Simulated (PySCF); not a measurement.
PySCF input (M06-L/def2-TZVPD):

```python
from pyscf import gto, scf, dft

mol = gto.M(
    atom='''
    C    -0.00000000   -0.00000000   -0.62581265
    N     0.00000000    0.00000000    0.53641084
    ''',
    basis='def2-tzvpd',
    charge=0,
    spin=1,
    symmetry='C2v',
    verbose=4,
)

mf = dft.UKS(mol, xc='m06l').density_fit(auxbasis='def2-universal-jkfit')
mf.grids.level = 4
mf.conv_tol = 1e-9
mf.max_cycle = 100
mf.max_memory = 1500
mf.kernel()
if not mf.converged:
    mf = mf.newton()
    mf.kernel(mf.make_rdm1())
mf.analyze()
```

Output:

```
PySCF version 2.14.0

[INPUT] verbose = 4
[INPUT] num. atoms = 2
[INPUT] num. electrons = 13
[INPUT] charge = 0
[INPUT] spin (= nelec alpha-beta = 2S) = 1
[INPUT] symmetry C2v subgroup None
[INPUT] Mole.unit = angstrom
[INPUT] Symbol           X                Y                Z      unit          X                Y                Z       unit  Magmom
[INPUT]  1 C      0.000000000000   0.000000000000  -0.625812650000 AA    0.000000000000   0.000000000000  -1.182614513788 Bohr   0.0
[INPUT]  2 N      0.000000000000   0.000000000000   0.536410840000 AA    0.000000000000   0.000000000000   1.013669577848 Bohr   0.0

nuclear repulsion = 19.123209133073
point group symmetry = Coov, use subgroup C2v
symmetry origin: [ 0.00000000e+00  0.00000000e+00 -2.90727094e-09]
symmetry axis x: [1. 0. 0.]
symmetry axis y: [0. 1. 0.]
symmetry axis z: [0. 0. 1.]
num. orbitals of irrep A1 = 34
num. orbitals of irrep A2 = 8
num. orbitals of irrep B1 = 16
num. orbitals of irrep B2 = 16
number of shells = 26
number of NR pGTOs = 104
number of NR cGTOs = 74
basis = def2-tzvpd
ecp = {}

******** <class 'pyscf.df.df_jk.DFSymAdaptedUKS'> ********
method = DFSymAdaptedUKS
initial guess = minao
damping factor = 0
level_shift factor = 0
DIIS = <class 'pyscf.scf.diis.CDIIS'>
diis_start_cycle = 1
diis_space = 8
diis_damp = 0
SCF conv_tol = 1e-09
SCF conv_tol_grad = None
SCF max_cycles = 100
direct_scf = False
number electrons alpha = 7  beta = 6
XC library pyscf.dft.libxc version 7.1.2
    S. Lehtola, C. Steigemann, M. J. T. Oliveira, and M. A. L. Marques,  SoftwareX 7, 1–5 (2018)
XC functionals = m06l
    Y. Zhao and D. G. Truhlar,  J. Chem. Phys. 125, 194101 (2006)
    Y. Zhao and D. G. Truhlar,  J. Chem. Phys. 125, 194101 (2006)
    Y. Zhao and D. G. Truhlar,  Theor. Chem. Acc. 120, 215 (2008)
radial grids:
    Treutler-Ahlrichs [JCP 102, 346 (1995); DOI:10.1063/1.469408] (M4) radial grids

becke partition: Becke, JCP 88, 2547 (1988); DOI:10.1063/1.454033
pruning grids: <function nwchem_prune>
grids dens level: 4
symmetrized grids: C2v
atomic radii adjust function: <function treutler_atomic_radii_adjust>
small_rho_cutoff = 0
Freeze 0 electrons in irreps []
    13 free electrons in irreps A1 A2 B1 B2
[...]
beta  HOMO (B2) = -0.348674675692488  LUMO (A1) = -0.242181157721213
  HOMO = -0.348674675692  LUMO = -0.242181157721  gap/eV = 2.89784
Extra cycle  E= -92.7424433293837  delta_E= 2.63e-09  |g|= 7.97e-05  |ddm|= 5.37e-05
converged SCF energy = -92.7424433293837  <S^2> = 0.76446289  2S+1 = 2.014411
**** SCF Summaries ****
Total Energy =                         -92.742443329383661
Nuclear Repulsion Energy =              19.123209133073026
One-electron Energy =                 -162.565806972397354
Two-electron Energy =                   50.700154509940674
Two-electron Coulomb Energy =           62.886935339743665
DFT Exchange-Correlation Energy =      -12.186780829802988
HOMO-LUMO gap [eV] =                     2.897836226144177
Wave-function symmetry = A1
alpha occupancy for each irrep:     A1   A2   B1   B2
                                     5    0    1    1
beta  occupancy for each irrep:     A1   A2   B1   B2
                                     4    0    1    1
**** MO energy ****
alpha MO #1 (A1 #1), energy= -14.2294234282892 occ= 1
alpha MO #2 (A1 #2), energy= -10.157605609545 occ= 1
alpha MO #3 (A1 #3), energy= -0.912111808906729 occ= 1
alpha MO #4 (A1 #4), energy= -0.470290801375675 occ= 1
alpha MO #5 (B1 #1), energy= -0.360343305528834 occ= 1
alpha MO #6 (B2 #1), energy= -0.360343305528834 occ= 1
alpha MO #7 (A1 #5), energy= -0.35620005640574 occ= 1
alpha MO #8 (B1 #2), energy= -0.0405739208031851 occ= 0
alpha MO #9 (B2 #2), energy= -0.0405739208031853 occ= 0
alpha MO #10 (A1 #6), energy= 0.0252439125491222 occ= 0
alpha MO #11 (A1 #7), energy= 0.0804447821044363 occ= 0
alpha MO #12 (A1 #8), energy= 0.176766545103852 occ= 0
alpha MO #13 (B1 #3), energy= 0.191068000092951 occ= 0
alpha MO #14 (B2 #3), energy= 0.191068000092941 occ= 0
alpha MO #15 (A2 #1), energy= 0.209947577728626 occ= 0
alpha MO #16 (A1 #9), energy= 0.209947612798995 occ= 0
alpha MO #17 (B1 #4), energy= 0.240062438098808 occ= 0
alpha MO #18 (B2 #4), energy= 0.240062438098806 occ= 0
alpha MO #19 (A1 #10), energy= 0.305968048432071 occ= 0
alpha MO #20 (A1 #11), energy= 0.344471296104249 occ= 0
alpha MO #21 (A1 #12), energy= 0.406969212818001 occ= 0
alpha MO #22 (A1 #13), energy= 0.411188339726808 occ= 0
alpha MO #23 (A2 #2), energy= 0.411188358534257 occ= 0
alpha MO #24 (B1 #5), energy= 0.428557299433061 occ= 0
alpha MO #25 (B2 #5), energy= 0.428557299433063 occ= 0
alpha MO #26 (A1 #14), energy= 0.556756017637696 occ= 0
alpha MO #27 (B1 #6), energy= 0.648778883164468 occ= 0
alpha MO #28 (B2 #6), energy= 0.648778883164428 occ= 0
alpha MO #29 (A1 #15), energy= 0.702178687909623 occ= 0
alpha MO #30 (A1 #16), energy= 0.780377960560735 occ= 0
alpha MO #31 (A2 #3), energy= 0.798951026652764 occ= 0
alpha MO #32 (A1 #17), energy= 0.79895156032802 occ= 0
alpha MO #33 (B1 #7), energy= 0.901253605823867 occ= 0
alpha MO #34 (B2 #7), energy= 0.901253605823865 occ= 0
alpha MO #35 (A1 #18), energy= 1.1780928508361 occ= 0
alpha MO #36 (A1 #19), energy= 1.37243212063006 occ= 0
alpha MO #37 (A2 #4), energy= 1.37243286646209 occ= 0
alpha MO #38 (A1 #20), energy= 1.43248965545843 occ= 0
alpha MO #39 (B1 #8), energy= 1.49478674374821 occ= 0
alpha MO #40 (B2 #8), energy= 1.4947867437482 occ= 0
alpha MO #41 (B1 #9), energy= 1.56840773300506 occ= 0
alpha MO #42 (B2 #9), energy= 1.56840773300505 occ= 0
alpha MO #43 (A1 #21), energy= 1.58315965969198 occ= 0
alpha MO #44 (A1 #22), energy= 1.96809943347154 occ= 0
alpha MO #45 (B1 #10), energy= 2.42993296594796 occ= 0
alpha MO #46 (B2 #10), energy= 2.42993296594794 occ= 0
alpha MO #47 (A1 #23), energy= 2.44007802928342 occ= 0
alpha MO #48 (B1 #11), energy= 2.69947088323473 occ= 0
alpha MO #49 (B2 #11), energy= 2.69947088323472 occ= 0
alpha MO #50 (A2 #5), energy= 2.78590403306744 occ= 0
alpha MO #51 (A1 #24), energy= 2.78590733825719 occ= 0
alpha MO #52 (B1 #12), energy= 2.99311107571615 occ= 0
alpha MO #53 (B2 #12), energy= 2.99311107571614 occ= 0
alpha MO #54 (A1 #25), energy= 3.00630864122929 occ= 0
alpha MO #55 (A2 #6), energy= 3.04997803407456 occ= 0
alpha MO #56 (A1 #26), energy= 3.04998662794755 occ= 0
alpha MO #57 (B1 #13), energy= 3.39949126822554 occ= 0
alpha MO #58 (B2 #13), energy= 3.39949126822553 occ= 0
alpha MO #59 (A1 #27), energy= 3.55758764716492 occ= 0
alpha MO #60 (A1 #28), energy= 4.03391223918172 occ= 0
alpha MO #61 (B1 #14), energy= 4.0525253989872 occ= 0
alpha MO #62 (B2 #14), energy= 4.0525253989872 occ= 0
alpha MO #63 (A1 #29), energy= 4.55452628937676 occ= 0
alpha MO #64 (A2 #7), energy= 4.55453095522332 occ= 0
alpha MO #65 (A1 #30), energy= 4.75940583572259 occ= 0
alpha MO #66 (A2 #8), energy= 4.75940781326281 occ= 0
alpha MO #67 (B1 #15), energy= 4.90812838833547 occ= 0
alpha MO #68 (B2 #15), energy= 4.90812838833547 occ= 0
alpha MO #69 (A1 #31), energy= 5.43216646183322 occ= 0
alpha MO #70 (B1 #16), energy= 5.52870947521357 occ= 0
alpha MO #71 (B2 #16), energy= 5.52870947521354 occ= 0
alpha MO #72 (A1 #32), energy= 5.80771168534436 occ= 0
alpha MO #73 (A1 #33), energy= 22.1140963366374 occ= 0
alpha MO #74 (A1 #34), energy= 32.2033165964812 occ= 0
beta  MO #1 (A1 #1), energy= -14.2248393228944 occ= 1
beta  MO #2 (A1 #2), energy= -10.1409496113404 occ= 1
beta  MO #3 (A1 #3), energy= -0.898462468635749 occ= 1
beta  MO #4 (A1 #4), energy= -0.404279984081711 occ= 1
beta  MO #5 (B1 #1), energy= -0.348674675692488 occ= 1
beta  MO #6 (B2 #1), energy= -0.348674675692488 occ= 1
beta  MO #7 (A1 #5), energy= -0.242181157721213 occ= 0
beta  MO #8 (B1 #2), energy= -0.0114582088036657 occ= 0
beta  MO #9 (B2 #2), energy= -0.0114582088036663 occ= 0
beta  MO #10 (A1 #6), energy= 0.0550749332803022 occ= 0
beta  MO #11 (A1 #7), energy= 0.0948701278784512 occ= 0
beta  MO #12 (A1 #8), energy= 0.184213220690198 occ= 0
beta  MO #13 (B1 #3), energy= 0.193299475918539 occ= 0
beta  MO #14 (B2 #3), energy= 0.19329947591853 occ= 0
beta  MO #15 (A1 #9), energy= 0.212393929782918 occ= 0
beta  MO #16 (A2 #1), energy= 0.212393971340133 occ= 0
beta  MO #17 (B1 #4), energy= 0.247394147109007 occ= 0
beta  MO #18 (B2 #4), energy= 0.247394147109002 occ= 0
beta  MO #19 (A1 #10), energy= 0.319328556115142 occ= 0
beta  MO #20 (A1 #11), energy= 0.373886123564763 occ= 0
beta  MO #21 (A1 #12), energy= 0.412742104503888 occ= 0
beta  MO #22 (A2 #2), energy= 0.412742128943372 occ= 0
beta  MO #23 (B1 #5), energy= 0.436751500493378 occ= 0
beta  MO #24 (B2 #5), energy= 0.43675150049338 occ= 0
beta  MO #25 (A1 #13), energy= 0.439544209483491 occ= 0
beta  MO #26 (A1 #14), energy= 0.580240639364224 occ= 0
beta  MO #27 (B1 #6), energy= 0.651684449360198 occ= 0
beta  MO #28 (B2 #6), energy= 0.651684449360146 occ= 0
[...]
```
